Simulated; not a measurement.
Results of a calculation; reference values are marked as such.
How relativity changes the ionisation of the berkelium ion Bk2+ ([Rn] 5f9) to Bk3+ ([Rn] 5f8). Spin-unpolarised spherical Kohn-Sham, PBE, point nucleus unless stated (finite: rms radius 5.8153 fm), a radial shooting solver on a logarithmic mesh with Libxc functionals. A level marked "c x" has the speed of light scaled by that factor and shares open shells by 2j + 1; other Dirac levels either fill j = l - 1/2 first or share by 2j + 1.

level,E(Bk2+) (hartree),E(Bk3+) (hartree),IE (eV),HOMO,<r> HOMO (bohr)
non-rel.,-29103.9997,-29102.8466,31.377,5f,1.116
scalar-rel.,-32076.7612,-32075.8570,24.602,5f,1.223
"scalar-rel., finite nucleus",-32047.4327,-32046.5281,24.614,5f,1.223
"Dirac, 2j+1 shares",-32228.4316,-32227.5381,24.315,5f7/2,1.250
"Dirac, low j first",-32228.5468,-32227.6866,23.408,5f7/2,1.255
"Dirac, 2j+1 shares, finite nucleus",-32198.3949,-32197.5008,24.330,5f7/2,1.249
"Dirac, c x 3",-29370.1742,-29369.0509,30.566,5f7/2,1.128
"Dirac, c x 10",-29127.3955,-29126.2451,31.304,5f7/2,1.117
"Dirac, c x 100",-29104.2331,-29103.0800,31.377,5f7/2,1.116

NIST Atomic Spectra Database: 21.6 eV (semi-empirical). The relativistic part of the total energy of Bk2+ is -3094 hartree (Dirac, 2j+1 shares, finite nucleus), 11 % of the non-relativistic value. Spin polarisation and multiplet splitting of open shells are left out at every level.

Beside tabulated values, note that relativity, absent from the non-relativistic runs, is large for the heavy elements, and spin-unpolarised runs miss the spin-polarisation part of the exchange energy of open shells, and scalar-relativistic runs lack spin-orbit coupling.

Cost: 18 timed runs behind this took 0.15 to 0.27 s of wall time each (median 0.23 s), on one thread (processor not recorded).
